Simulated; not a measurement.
The numbers below are computed, except where a source is named.
Problem. These are the eigenvalues of the occupied orbitals of an atom or ion with whole-number occupations (hartree). Code: a radial shooting solver on a logarithmic mesh with Libxc functionals. Model: non-relativistic Kohn-Sham, LDA (Slater exchange, Perdew-Wang correlation), spin-unpolarised, spherical densities, point nucleus.

1s: -3205.903
2s: -547.7189
2p: -528.6748
3s: -134.5075
3p: -125.3114
3d: -108.0838
4s: -32.36642
4p: -28.24459
4d: -20.58550
4f: -10.08867
5s: -7.01535
5p: -5.53284
5d: -3.02886
6s: -1.64599
6p: -1.26143

Which element is it, and in what charge state? The configuration may be excited.

Solution. Z = 86, radon, charge +3: Rn3+ in [Hg] 6p3. The list shows which subshells hold electrons but not how many an open one holds; the 1s level, -3205.9 hartree, gives Z - s = 80.1 by -(Z - s)^2/2, which with screening narrows Z to a few neighbours, and the depths of the outer levels then fix element, charge and occupations together.

Time and hardware: the run behind this took 0.12 s (wall time) on one thread (processor not recorded).
